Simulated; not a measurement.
Isolated molecules relaxed with PBE0-D4/def2-TZVP; ΔE leaves out vibrations. CCSD(T)/CBS is the MP2 limit (def2-TZVPP, def2-QZVPP) plus CCSD(T) − MP2 in def2-TZVPP, frozen cores. Functionals use def2-TZVPP. def2 core potentials past Kr. For Te outer-core shells are correlated without core-valence functions, which leaves a few kJ/mol of doubt a bond. Each species was taken in one conformer, which may not be the lowest.

Reaction (formal exchange of groups at the Al–Te bond): `CB[Te][AlH2]` + `BC1CC1` → `B[C]1([AlH2])CC1` + `CB[TeH]`

| level | ΔE (kcal/mol) |
| --- | --- |
| ωB97X-V | 25.4 |
| ωB97M-V | 24.9 |
| B2PLYP | 25.9 |
| PBE | 25.9 |
| r2SCAN | 26.1 |
| PBE0 | 27.0 |
| SCS-MP2/def2-TZVPP | 25.6 |
| CCSD/CBS(def2) | 26.2 |

Problem. What does CCSD(T)/CBS give? (Best estimate.)

Solution. Computed: +25.7 kcal/mol. The listed levels differ from it by -0.3, -0.8, 0.2, 0.2, 0.4, 1.3, -0.1, 0.5 kcal/mol.

Largest T1 diagnostic among the species: 0.013.

From PBE to PBE0 (25 % exact exchange), in def2-TZVPP and without D4, ΔE moves by +1.1 kcal/mol. In def2-TZVPP, CCSD(T) changes the Hartree–Fock value by −3.9 kcal/mol (the triples alone add −0.5 kcal/mol) and MP2 changes it by −2.8 kcal/mol.

CCSD(T)/CBS has its own doubt, a few kJ/mol and more with outer-core shells, so smaller differences from it don't rank the levels.

Wall-clock times of runs on species here (8 to 13 atoms): PBE0-D4/def2-TZVPP single point (4 runs), 2.5 to 3.3 s each; PBE0-D4/def2-TZVP vibrational analysis (3 runs), 81 s to 2.7 min each. They ran on 2 to 4 threads of Arm Neoverse V1 or Intel Xeon 6975P-C (where recorded). Some hosts were shared with other jobs. The program was a development build.
